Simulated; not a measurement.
Reactions of ClGeH₅OSi, SMILES `Cl[SiH2][O][GeH3]`.

Computed with an electronic-structure code on PBE0-D4/def2-TZVP structures; ΔE is electronic, products minus reactants. CBS: MP2 limit from def2 TZ/QZ plus the TZ coupled-cluster correction, frozen cores. This one scheme is used for every species, atoms too. Open shells (•) are unrestricted, without spin–orbit coupling. Spin–orbit coupling would lower the free atoms: a little for Cl. Bonds to Ge are less sure, by a few kJ/mol each and by 10 to 20 or more in all where they break to atoms, as the def2 sets lack core-valence functions. Scalar relativity is left out up to krypton. Each species was taken in one conformer, which may not be the lowest.

Task: Order these by ΔE at CCSD(T)/CBS, lowest first. (An estimate is asked.)
A. `Cl[SiH2][O][GeH3]` + `NC[SiH](O)O` → `N[SiH2][O][GeH3]` + `O[SiH](O)CCl`
B. `Cl[SiH2][O][GeH3]` → Cl• + `[SiH2][O][GeH3]`•
C. `Cl[SiH2][O][GeH3]` + `BC(=C)O[SiH2]F` → `BC(=C)[O][GeH3]` + `F[SiH2]O[SiH2]Cl`
D. `Cl[SiH2][O][GeH3]` + `CN(C)[SiH3]` → `CN([SiH3])[SiH2]Cl` + `C[O][GeH3]`
E. `Cl[SiH2][O][GeH3]` + `CN[SiH2]Cl` → `CN([SiH2]Cl)[SiH2]Cl` + `[OH][GeH3]`
F. `Cl[SiH2][O][GeH3]` + H₂O → `O[SiH2][O][GeH3]` + HCl

Result: C (-2.1 kcal/mol), F (+0.8 kcal/mol), A (+6.6 kcal/mol), E (+13.3 kcal/mol), D (+18.0 kcal/mol), B (+118.8 kcal/mol).

Largest T1 diagnostic: 0.014, for `[SiH2][O][GeH3]`•.

Wall-clock times of runs on species here: PBE0-D4/def2-TZVP vibrational analysis (11 runs), 0.8 s to 7.6 min each. They ran on 2 to 4 threads of various AMD EPYC, Arm Neoverse and Intel Xeon processors (where recorded). Some shared hosts; development build.
